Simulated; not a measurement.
Reactions of `[AlH2][SiH2][GeH3]`.

Calculated with an electronic-structure code (gas phase, PBE0-D4/def2-TZVP geometries, no zero-point term in ΔE). CCSD(T)/CBS adds triple-zeta CCSD(T) − MP2 to the extrapolated MP2 energy (def2 sets, frozen cores). This one scheme is used for every species, atoms too. DFT in def2-TZVPP. B3LYP here is the variant with VWN-RPA as its local correlation; programs differ in this. No spin–orbit coupling; open shells (•) take unrestricted orbitals. Spin–orbit coupling would lower the free atoms: a little for Al, Si; clearly for Ge. For Ge, Se outer-core shells are correlated without core-valence functions, so the limit isn't a true one: a few kJ/mol of doubt a bond, and 10 to 20 or more in all where bonds break to atoms. Scalar relativity is left out up to krypton. One conformer a species, not always the lowest.

```tsv
reaction	CCSD(T)/CBS(def2) (kJ/mol)
`[AlH2][SiH2][GeH3]` + `BCCN` → `B[CH2][GeH3]` + `NC[SiH2][AlH2]`	?
`[AlH2][SiH2][GeH3]` + `C[SeH]` → `C[Se][AlH2]` + `[SiH3][GeH3]`	-114
`[AlH2][SiH2][GeH3]` + `CB[SiH2][AlH2]` → `CB[SiH2][SiH2][AlH2]` + `[AlH2][GeH3]`	?
`[AlH2][SiH2][GeH3]` + H₂S → `[AlH2][SiH2]S` + GeH₄	-27
`[AlH2][SiH2][GeH3]` → `[AlH2][GeH3]` + `[SiH2]`	239
`[AlH2][SiH2][GeH3]` + `CO[SiH3]` → `CO[SiH2][GeH3]` + `[AlH2][SiH3]`	15
`[AlH2][SiH2][GeH3]` → Al• + Ge• + 7 H• + Si•	2586
`[AlH2][SiH2][GeH3]` + `N=C=CO` → `N=C=C[O][AlH2]` + `[SiH3][GeH3]`	-132
`[AlH2][SiH2][GeH3]` + HCl → `Cl[SiH2][GeH3]` + `[AlH3]`	-74
`[AlH2][SiH2][GeH3]` → `[AlH2][SiH3]` + `[GeH2]`	?
```

(1) Fill in the missing values. (Estimate.)

Largest T1 diagnostic: 0.018, for Al•.

## Answers

(1) The calculation gave: `[AlH2][SiH2][GeH3]` + `BCCN` → `B[CH2][GeH3]` + `NC[SiH2][AlH2]`: -1.3 kJ/mol; `[AlH2][SiH2][GeH3]` + `CB[SiH2][AlH2]` → `CB[SiH2][SiH2][AlH2]` + `[AlH2][GeH3]`: -6.5 kJ/mol; `[AlH2][SiH2][GeH3]` → `[AlH2][SiH3]` + `[GeH2]`: +197.3 kJ/mol.

Wall-clock times of runs on species here (2 to 15 atoms): PBE0-D4/def2-TZVPP single point (23 runs), 0.2 to 6 s each on 2 to 4 threads; PBE0-D4/def2-TZVP relaxation (23 runs), 0.6 s to 1.9 min each on 2 to 4 threads; CCSD(T)/def2-TZVPP single point (23 runs), 0.25 s to 20 min each on 2 to 4 threads, plus one NVIDIA H100 GPU for one of the runs; PBE0-D4/def2-TZVP vibrational analysis (22 runs), 0.9 s to 5.3 min each on 2 to 4 threads. They ran on various Arm Neoverse processors (where recorded). Some hosts and some GPUs were shared, so the times are rough. The program was a development build.
